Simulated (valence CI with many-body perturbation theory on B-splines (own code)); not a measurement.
Rg³⁰⁺: calculated level list

Computed by relativistic CI+MBPT: three valence electrons over a frozen Dirac-Fock core [Xe] 4f14 5d10, a basis of 7 s, 7 p, 7 d, 7 f, 4 g, 2 h functions for each j, with the one-electron correlation potential Σ1, the two-electron term Σ2, the three-electron term Σ3, Breit, model QED; selected CI, second order for the rest, scaled by the run's own slope (own B-spline code, finite nucleus).

No measured spectrum was set against this ion. As an estimate, large intervals hold to a few tenths of a per cent, small ones and those within an open d or f shell to about a per cent. Excitations out of the core, of the other parity, are not computed and may begin above about 158 eV (a cautious bound); beyond it only levels of the ground parity were kept, without lifetimes. The start configuration was taken from a lighter ion of the sequence.

Levels 1 to 45 of 170, with energies above the lowest level, (5f5/2^3) J=9/2. "Leading %" is the weight of the configuration and term that name the level; weights of strongly mixed levels are sums over their largest components and can fall short. In the jj column 3d3/2^4 stands for four electrons in 3d with j = 3/2.

```
No.  Configuration  Term     J  E (eV)  Leading %      g             Leading jj  Second component
  1            5f3   4I°   9/2   0.000         62  0.809         5f5/2^3 (97 %)      31 % 5f3 2H°
  2            5f3   2D°   3/2   3.234         42  0.793         5f5/2^3 (97 %)      35 % 5f3 4F°
  3            5f3   4G°   5/2   5.347         44  0.795         5f5/2^3 (94 %)      33 % 5f3 2F°
  4            5f3   4I°  11/2   7.215         88  0.978   5f5/2^2 5f7/2 (98 %)      11 % 5f3 2H°
  5            5f3   2G°   9/2   9.047         35  1.000   5f5/2^2 5f7/2 (96 %)      28 % 5f3 4I°
  6            5f3   4F°   5/2  10.138         65  0.991   5f5/2^2 5f7/2 (98 %)      19 % 5f3 2D°
  7            5f3   2K°  13/2  10.177         51  1.013   5f5/2^2 5f7/2 (91 %)      39 % 5f3 4I°
  8            5f3   4S°   3/2  10.205         38  1.291   5f5/2^2 5f7/2 (98 %)      31 % 5f3 4F°
  9            5f3   2G°   7/2  10.438         52  0.993   5f5/2^2 5f7/2 (99 %)      24 % 5f3 4F°
 10            5f3   4G°   7/2  11.764         58  1.069   5f5/2^2 5f7/2 (96 %)      23 % 5f3 4F°
 11            5f3   2K°  15/2  11.857         42  1.032   5f5/2^2 5f7/2 (93 %)      42 % 5f3 2L°
 12         5f2 6s    4H   7/2  12.261         84  0.703      5f5/2^2 6s (99 %)    15 % 5f2 6s 2G
 13            5f3   4D°   5/2  12.812         39  1.105   5f5/2^2 5f7/2 (97 %)      32 % 5f3 2D°
 14            5f3   4D°   1/2  12.846         63  0.242   5f5/2^2 5f7/2 (99 %)      37 % 5f3 2P°
 15            5f3   4D°   3/2  12.871         44  1.056   5f5/2^2 5f7/2 (95 %)      35 % 5f3 2D°
 16            5f3   2I°  11/2  13.092         42  1.045   5f5/2^2 5f7/2 (96 %)      41 % 5f3 2H°
 17         5f2 6s    4H   9/2  13.442         46  0.983      5f5/2^2 6s (97 %)    32 % 5f2 6s 2H
 18            5f3   2H°   9/2  14.096         34  1.087   5f5/2^2 5f7/2 (84 %)      26 % 5f3 4G°
 19         5f2 6s    4F   3/2  14.319         74  0.515      5f5/2^2 6s (95 %)    23 % 5f2 6s 2D
 20         5f2 6s    4F   5/2  15.199         44  1.057      5f5/2^2 6s (95 %)    27 % 5f2 6s 2D
 21            5f3   4I°  13/2  16.000         60  1.041   5f5/2 5f7/2^2 (92 %)      36 % 5f3 2K°
 22            5f3   2H°   9/2  17.639         41  1.074   5f5/2 5f7/2^2 (97 %)      30 % 5f3 4F°
 23            5f3   4F°   7/2  17.963         46  1.111   5f5/2 5f7/2^2 (86 %)      35 % 5f3 2G°
 24            5f3   4I°  15/2  18.115         52  1.078   5f5/2 5f7/2^2 (84 %)      44 % 5f3 2L°
 25            5f3   2H°  11/2  18.278         67  1.091   5f5/2 5f7/2^2 (94 %)      15 % 5f3 4G°
 26            5f3   4S°   3/2  18.589         37  1.273   5f5/2 5f7/2^2 (97 %)      31 % 5f3 2D°
 27            5f3   4D°   7/2  18.832         52  1.233   5f5/2^2 5f7/2 (56 %)      21 % 5f3 2G°
 28            5f3   2D°   5/2  19.669         69  1.178   5f5/2 5f7/2^2 (97 %)      20 % 5f3 4F°
 29            5f3   2H°   9/2  19.831         40  1.085   5f5/2 5f7/2^2 (91 %)      39 % 5f3 4G°
 30         5f2 6s    4P   1/2  20.153         64  2.261      5f5/2^2 6s (93 %)    23 % 5f2 6s 2S
 31            5f3   2P°   1/2  20.469         63  0.416   5f5/2 5f7/2^2 (99 %)      37 % 5f3 4D°
 32         5f2 6s    4H  11/2  20.579         86  1.123  5f5/2 5f7/2 6s (98 %)    13 % 5f2 6s 2H
 33            5f3   4G°  11/2  20.582         37  1.097   5f5/2 5f7/2^2 (96 %)      35 % 5f3 2I°
 34         5f2 6s    4H   9/2  20.940         50  1.043  5f5/2 5f7/2 6s (98 %)    19 % 5f2 6s 2G
 35            5f3   2I°  13/2  21.019         86  1.055   5f5/2 5f7/2^2 (99 %)      13 % 5f3 2K°
 36         5f2 6s    4F   7/2  21.261         83  1.169  5f5/2 5f7/2 6s (99 %)    12 % 5f2 6s 2G
 37            5f3   2D°   3/2  21.438         47  1.005   5f5/2 5f7/2^2 (97 %)      38 % 5f3 4D°
 38            5f3   2L°  17/2  21.503        100  1.056  5f5/2 5f7/2^2 (100 %)                  
 39            5f3   2F°   5/2  21.940         49  0.977   5f5/2 5f7/2^2 (95 %)      29 % 5f3 4D°
 40         5f2 6s    2H   9/2  22.259         49  1.071  5f5/2 5f7/2 6s (99 %)    30 % 5f2 6s 4F
 41         5f2 6s    4F   5/2  22.374         52  1.016  5f5/2 5f7/2 6s (96 %)    34 % 5f2 6s 2F
 42         5f2 6s    2G   7/2  22.870         42  0.992  5f5/2 5f7/2 6s (97 %)    41 % 5f2 6s 2F
 43            5f3   2F°   7/2  23.470         37  1.108   5f5/2 5f7/2^2 (71 %)      35 % 5f3 2G°
 44            5f3   2G°   9/2  24.137         77  1.092   5f5/2 5f7/2^2 (82 %)      14 % 5f3 2H°
 45         5f2 6s    2I  13/2  24.171         50  1.151  5f5/2 5f7/2 6s (85 %)    50 % 5f2 6s 4H
```

Where two levels of one J and parity lie close, their mixing, g and order are uncertain.

The ionisation energy to 5f2 3H_4 of the next ion comes out as 828.34 eV. All 170 levels together are meant to be complete up to 157.501 eV.

Run time: the calculation behind this needed 2.2 min of wall time on one thread of Intel Xeon at 2.3 GHz. The host was shared with other jobs.
